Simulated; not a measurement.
Starting geometry of a relaxation: C3H9B2, drawn as [BH]C[C@H](B)C.

```xyz
14

B      1.8882    -1.5034     0.3267
B     -1.0860    -0.5359     1.1361
C     -0.7843     1.2278    -0.6973
C     -0.0316     0.2718     0.2344
C      0.8665    -0.6790    -0.5843
H      2.6744    -0.9360     1.0017
H     -1.8782    -1.2508     0.6286
H     -1.0660    -0.4260     2.3121
H     -1.4315     0.6644    -1.4047
H     -1.4161     1.9281    -0.1086
H     -0.0624     1.8349    -1.2842
H      0.6029     0.8869     0.9106
H      0.2472    -1.3933    -1.1694
H      1.4769    -0.0897    -1.3017
```
Charge 0, spin multiplicity 2.

Task: Where does a relaxation with PBE-D3(BJ)/def2-TZVP, unrestricted take it?

Result: After 24 energy evaluations the energy has fallen by 29.7 kcal/mol and it rearranges. Against the intended bonding: Newly counted as bonds: B1–B2 (3.23 → 1.72 Å), B1–C4 (2.62 → 1.73 Å). The end point (C1): minimum.

Final geometry:
```xyz
14

B      0.8876    -1.1639     0.5168
B     -0.6047    -0.6326     1.1955
C     -0.9093     1.0807    -0.5869
C      0.2958     0.3908     0.0570
C      1.0656    -0.5922    -0.8853
H      1.7026    -1.3476     1.3850
H     -1.5253    -1.1923     0.6446
H     -0.7116    -0.2314     2.3199
H     -1.5367     0.3638    -1.1306
H     -1.5341     1.6043     0.1495
H     -0.5332     1.8242    -1.3103
H      0.9403     1.1080     0.5788
H      0.4071    -0.9185    -1.6971
H      2.0559    -0.2935    -1.2369
```

Another start of this set ends 18.7 kcal/mol lower at this level (bonds 1 B–B, 4 B–C, 4 B–H, 1 C–C, 6 C–H; C1). At the end point <S²> = 0.75. Bonds are judged by distance (1.2 times the sum of covalent radii, 1.32 for bridging hydrogen, 1.5 where pieces are held stiffly; atoms across a flat four-ring of two O, N, S or halogen bridges, and doubly bridged s-block atoms, are not joined).
